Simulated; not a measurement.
The numbers below are computed, except where a source is named.
Problem. All-electron atom: No54+ in [Kr] 4d10 4f2. Level of theory: Dirac Kohn-Sham, PBE, spin-unpolarised, spherical densities, finite nucleus; open shells fill j = l - 1/2 first; Fermi nuclear charge, rms radius 5.9 fm (estimated from 0.836 A^(1/3) + 0.57 fm) (a radial shooting solver on a logarithmic mesh with Libxc functionals). Some entries of the table are withheld. Estimate them.

orbital  occ.  eigenvalue (eV)  r(max) (bohr)
1s1/2       2        -152203.1       0.006636
2s1/2       2        -31803.39            (1)
2p1/2       2        -30918.50            (2)
2p3/2       4        -24430.74            (3)
3s1/2       2              (4)            (5)
3p1/2       2        -9844.706         0.1071
3p3/2       4        -8286.863         0.1271
3d3/2       4              (6)            (7)
3d5/2       6              (8)            (9)
4s1/2       2        -4480.105         0.2518
4p1/2       2        -4290.891         0.2460
4p3/2       4        -3799.548         0.2792
4d3/2       4        -3509.429         0.2630
4d5/2       6        -3416.802         0.2716
4f5/2       2        -3067.328         0.2183
4f7/2       0        -3038.185         0.2218

Solution. 
(1) 2s1/2 r(max) (bohr): 0.04114
(2) 2p1/2 r(max) (bohr): 0.02831
(3) 2p3/2 r(max) (bohr): 0.03864
(4) 3s1/2 eigenvalue (eV): -10254.77
(5) 3s1/2 r(max) (bohr): 0.1167
(6) 3d3/2 eigenvalue (eV): -7652.604
(7) 3d3/2 r(max) (bohr): 0.09689
(8) 3d5/2 eigenvalue (eV): -7357.102
(9) 3d5/2 r(max) (bohr): 0.1020

The run behind this took 0.12 s of wall time on one thread (processor not recorded).
